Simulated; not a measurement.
System: C$_{2}$H$_{9}$O$_{2}$Si, charge 1, multiplicity 1. It need not be the lowest isomer of its formula. 
Coordinates optimised at B3LYP-D3(BJ)/def2-TZVP:
```
Si
O 1 1.5894
C 2 1.4457 1 133.15
H 3 1.0865 2 107.62 1 123.05
H 3 1.0873 4 109.86 2 -117.61
H 3 1.0900 4 110.06 5 -121.44
H 1 1.4625 2 112.51 3 -154.44
H 1 1.4672 7 117.38 2 -142.31
O 1 1.8197 7 102.78 8 -108.31
H 9 0.9711 1 116.06 7 -87.71
C 9 1.4851 10 112.78 1 -152.82
H 11 1.0850 9 107.04 10 -53.17
H 11 1.0855 12 110.64 9 114.90
H 11 1.0861 12 112.41 13 125.68
```
Charge +1, spin multiplicity 1.

Basis-set convergence of Hartree-Fock and CCSD correlation energies (hartree) with the program. Correlated levels leave the core frozen unless marked. Spin-orbit coupling is left out. No relativistic terms.

```json
[
 {"basis": "cc-pV(D+d)Z", "functions": "124", "E(HF)": "-519.45727", "E(corr, CCSD)": "-0.80826"},
 {"basis": "cc-pV(T+d)Z", "functions": "285", "E(HF)": "-519.55549", "E(corr, CCSD)": "-0.98820"},
 {"basis": "cc-pV(Q+d)Z", "functions": "554", "E(HF)": "-519.57728", "E(corr, CCSD)": "-1.04655"}
]
```

Extrapolating the two largest sets (X = 3 and 4) as X^-3: E(corr) = (64·(-1.04655) - 27·(-0.98820))/37 = -1.0891 Eh, an estimate of the basis-set limit. The largest set recovers 96.1 % of it, the smallest 74.2 %.
